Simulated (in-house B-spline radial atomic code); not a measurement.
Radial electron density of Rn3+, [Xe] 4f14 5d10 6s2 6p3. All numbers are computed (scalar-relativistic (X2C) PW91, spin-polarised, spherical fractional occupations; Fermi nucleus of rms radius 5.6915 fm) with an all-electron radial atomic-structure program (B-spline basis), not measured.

One-electron X2C: radii and densities carry no picture-change correction, so inner-shell <1/r> comes out high (for 1s by about 2 % at Z = 33, 5 % at 54, 10 % at 75, 30 % at 118) and <r> low.

Columns: r (bohr), 4πr²n(r) (electrons per bohr), bar.

```
0.000233    4.301 #
 0.00029    5.736 ##
0.000362    7.629 ##
0.000451    10.07 ###
0.000563    13.25 ####
0.000702    17.31 #####
0.000875    22.47 ######
 0.00109    28.94 ########
 0.00136    37.01 ##########
  0.0017    46.89 ############
 0.00212    58.46 ################
 0.00264    71.55 ###################
  0.0033    86.01 #######################
 0.00411    100.4 ###########################
 0.00513    113.6 ##############################
 0.00639    123.5 #################################
 0.00798    128.3 ##################################
 0.00995    126.7 ##################################
  0.0124    119.5 ################################
  0.0155    110.6 #############################
  0.0193    106.8 ############################
  0.0241    114.3 ##############################
    0.03    133.8 ####################################
  0.0374    156.3 ##########################################
  0.0467    165.5 ############################################
  0.0583      153 #########################################
  0.0727    133.1 ###################################
  0.0906    131.8 ###################################
   0.113    150.5 ########################################
   0.141    153.4 #########################################
   0.176    121.2 ################################
   0.219    92.45 #########################
   0.274    99.46 ##########################
   0.341    107.7 #############################
   0.425    82.51 ######################
   0.531    48.15 #############
   0.662     33.6 #########
   0.826    28.89 ########
    1.03    20.75 ######
    1.28    12.13 ###
     1.6    6.898 ##
       2    4.083 #
    2.49    2.036 #
    3.11   0.6758 
    3.88   0.1363 
    4.83  0.01552 
    6.03 0.0007082 
    7.52 1.336e-05
```

On this grid the curve has 4 maxima, near 0.00798, 0.0467, 0.141, 0.341 bohr.

The 6p up radial function P(r) = rR(r), positive near the nucleus:

```
r (bohr)          P
0.000563  0.0009676
0.000875   0.001778
 0.00136   0.003323
 0.00212   0.006326
  0.0033    0.01209
 0.00513    0.02287
 0.00798    0.04214
  0.0124    0.07307
  0.0193     0.1133
    0.03     0.1406
  0.0467     0.1017
  0.0727   -0.04707
   0.113     -0.189
   0.176   -0.03987
   0.274     0.2608
   0.425    0.02825
   0.662    -0.4123
    1.03  -0.003337
     1.6     0.7176
    2.49     0.6772
    3.88      0.201
    6.03    0.01518
```

Cost: the calculation behind this took 0.34 s of wall time on one thread (processor not recorded).
